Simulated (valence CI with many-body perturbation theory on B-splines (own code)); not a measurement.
## E1 transitions of Db40+

Computed by relativistic CI+MBPT: five valence electrons over a frozen Dirac-Fock core [Kr] 4d10 4f14, radial functions for each j: 11 s, 11 p, 10 d, 8 f, 5 g, 2 h, with the one-electron correlation potential Σ1, the two-electron term Σ2, the three-electron term Σ3, Breit, model QED; selected CI, second order for the rest, scaled by the run's own slope (own B-spline code, finite nucleus).

The last digits are not significant, and no measured levels were compared; by estimate large intervals hold to a few tenths of a per cent, small ones and those within an open d or f shell to about a per cent. The list stops below the first excitations out of the core. The start configuration was taken from a lighter ion of the sequence.

Lines 1 to 17 of 17 in falling wavelength, among levels below 2434100 cm⁻¹, chosen from the strongest by gf and those to the six lowest levels. Wavelengths and rates use the calculated energies. Electric multipoles are in the length gauge with retardation, E1 and E2 with the static RPA response of the core. Weak lines are less certain than strong ones. Lines between different terms over intervals too small for the method are left out, as are lines whose strength nearly cancels. The highest levels of a list are the least certain.

Levels are named by their leading jj configuration (3d3/2^4 stands for four electrons in 3d with j = 3/2), which in mixed levels can hold well under half, so a name can repeat and another be missing.

```tsv
λ vac (Å)	Upper	Lower	A (s⁻¹)	log gf	Branch %
1132	(5s^2 5p1/2^2 5d5/2) J=5/2	(5s^2 5p1/2 5p3/2^2) J=5/2	6.73e+04	-4.11	0.0
826.8	(5s^2 5p1/2^2 5d5/2) J=5/2	(5s^2 5p1/2 5p3/2^2) J=3/2	7.19e+04	-4.35	0.0
609.8	(5s^2 5p1/2 5p3/2^2) J=3/2	(5s^2 5p1/2^2 5d3/2) J=3/2	5.22e+03	-5.93	0.0
508.6	(5s^2 5p1/2 5p3/2^2) J=5/2	(5s^2 5p1/2^2 5d3/2) J=3/2	6.08e+05	-3.85	3.2
415.7	(5s^2 5p1/2 5p3/2^2) J=1/2	(5s^2 5p1/2^2 5d3/2) J=3/2	2.53e+05	-4.88	0.8
134.4	(5s 5p1/2^2 5p3/2^2) J=5/2	(5s^2 5p1/2 5p3/2^2) J=5/2	1.39e+10	-0.65	3.2
128.7	(5s 5p1/2^2 5p3/2^2) J=5/2	(5s^2 5p1/2 5p3/2^2) J=3/2	1.89e+10	-0.55	4.4
125.8	(5s 5p1/2^2 5p3/2^2) J=1/2	(5s^2 5p1/2 5p3/2^2) J=1/2	4.27e+10	-0.69	4.4
124.6	(5s 5p1/2^2 5p3/2^2) J=3/2	(5s^2 5p1/2 5p3/2^2) J=1/2	3.60e+07	-3.48	0.0
118.1	(5s 5p1/2^2 5p3/2^2) J=3/2	(5s^2 5p1/2 5p3/2^2) J=5/2	5.06e+10	-0.37	2.6
114.7	(5s 5p1/2^2 5p3/2^2) J=1/2	(5s^2 5p1/2 5p3/2^2) J=3/2	1.95e+08	-3.11	0.0
113.8	(5s 5p1/2^2 5p3/2^2) J=3/2	(5s^2 5p1/2 5p3/2^2) J=3/2	1.54e+10	-0.92	0.8
84.72	(5s^2 5p1/2^2 5d3/2) J=3/2	(5s^2 5p1/2^2 5p3/2) J=3/2	4.24e+10	-0.74	100.0
68.24	(5s^2 5p1/2^2 5d5/2) J=5/2	(5s^2 5p1/2^2 5p3/2) J=3/2	5.37e+11	0.35	100.0
47.14	(5s 5p1/2^2 5p3/2^2) J=5/2	(5s^2 5p1/2^2 5p3/2) J=3/2	3.97e+11	-0.10	92.4
45.13	(5s 5p1/2^2 5p3/2^2) J=1/2	(5s^2 5p1/2^2 5p3/2) J=3/2	9.19e+11	-0.25	95.5
44.98	(5s 5p1/2^2 5p3/2^2) J=3/2	(5s^2 5p1/2^2 5p3/2) J=3/2	1.89e+12	0.36	96.6
```

Timing: the run behind this took 1.9 min (wall time) on one thread of AMD EPYC 7R43 (Zen 3). The host was shared, so the time is rough.
